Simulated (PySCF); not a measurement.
# Does the structure fit the spectrum?

A compound C₆H₁₁ClO₂Si gives the data below (simulated from a calculation) and was assigned the structure `CCOC(=O)/C(Cl)=C/[SiH2]C`.

¹³C{¹H} NMR (computed): δ 195.9 (C), 163.8 (CH), 137.2 (C), 54.5 (CH), 26.3 (CH3), 24.8 (CH3).

¹H NMR (400 MHz, computed): δ 7.41 (s, 1H), 5.54 (q, 1H), 5.18 (s, 3H), 2.25 (s, 3H), 1.63 (d, 3H).

PySCF 2.14 calculation with structure optimised with GFN2-xTB and GIAO PBE0/pcSseg-1 shieldings; non-relativistic Hamiltonian, gas phase, one conformer, rapidly exchanging positions averaged.

Chemical shifts δ = σref − σ; TMS for ¹H (σref 31.72) and ¹³C (σref 186.93), all at this level.

(1) Compare with the shifts computed for the proposed structure, pairing carbons in order of shift.

(2) Which isomer fits?

Results:

(1) Numbering as in the mapped SMILES `[CH3:1][CH2:2][O:3][C:4](=[O:5])/[C:6]([Cl:7])=[CH:8]/[SiH2:9][CH3:10]`. Hydrogens are named by the atom that carries them.

```json
{"atom": "C4", "computed for proposal": "167.3", "given list": "195.9", "difference": "-28.6"}
{"atom": "C6", "computed for proposal": "150.5", "given list": "163.8", "difference": "-13.3"}
{"atom": "C8", "computed for proposal": "147.2", "given list": "137.2", "difference": "+10.0"}
{"atom": "C2", "computed for proposal": "64.2", "given list": "54.5", "difference": "+9.7"}
{"atom": "C1", "computed for proposal": "16.1", "given list": "26.3", "difference": "-10.2"}
{"atom": "C10", "computed for proposal": "-7.4", "given list": "24.8", "difference": "-32.2"}
```

The rms difference is 19.7 ppm and the largest -32.2 ppm at C10 (methyl carbon bonded to Si). The carbon types in order of shift don't match either: C, C, CH, CH2, CH3, CH3 for the proposal against C, CH, C, CH, CH3, CH3 in the data. The proposal doesn't fit.

(2) `CC(=O)/C(=C/O[SiH3])[C@@H](C)Cl`.

- Carbon types of the structure: 2 × C, 2 × CH, 2 × CH3, leaving 3 H on heteroatoms.
- δC 195.9: ketone carbonyl carbon; low-lying n→π* states of the double bond to the heteroatom give a large paramagnetic term (-254 ppm).
- δC 163.8: alkene carbon bearing oxygen; an sp2 carbon further deshielded by the attached heteroatom.
- δC 137.2: β carbon of an enol-ether or enamine type C=C.
- δH 5.54: hydrogen on an allylic sp3 CH bonded to Cl; its carbon carries Cl, hence the downfield position.

This is the structure that produced the data.

Carbons that carry Cl, above all several Cl atoms, come out too deshielded, partly because spin–orbit coupling is missing. Shifts are as computed. Against solution values, carbons near 30 ppm lie about +3 ppm off and those near 130 ppm about +5 ppm; carbons on Cl a further +6 ppm. Of 1211 compounds with measured shifts, 218 miss one by over three times the rms of a fit or turn the order of signals round; such compounds aren't used in these exercises. No couplings were computed; multiplicities are counted from neighbouring protons, with m where these are inequivalent, close in shift, in a saturated or five-membered ring or joined by F or P, and br s for small geminal =CH2 splittings.

Timing: of two timed runs behind this (PBE0/pcSseg-1 NMR shielding; inputs of 21 atoms), the shorter took 2 min of wall time and the longer 2.8 min, on one thread of Arm Neoverse N1 or Intel Xeon at 2.5 GHz. The hosts were shared with other jobs, which can slow a run.
